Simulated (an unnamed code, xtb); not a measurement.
Molecule: LiCl (charge 0, singlet). SMILES: [Li][Cl]

Atoms: Li1, Cl2. Bonds: Li1-Cl2.

Optimised bond lengths (Å) and angles (degrees) at several levels: GFN2-xTB with xtb; HF/def2-TZVP with the unnamed code; SVWN5/def2-TZVP with the unnamed code; PBE/def2-TZVP with the unnamed code; r2SCAN/def2-TZVP with the unnamed code; B3LYP-D3(BJ)/def2-TZVP with the unnamed code; MP2/def2-TZVP with the unnamed code.

```json
[
 {"coordinate": "Li1-Cl2", "GFN2-xTB": "1.956", "HF/def2-TZVP": "2.032", "SVWN5/def2-TZVP": "2.000", "PBE/def2-TZVP": "2.020", "r2SCAN/def2-TZVP": "2.026", "B3LYP-D3(BJ)/def2-TZVP": "2.017", "MP2/def2-TZVP": "2.036"}
]
```
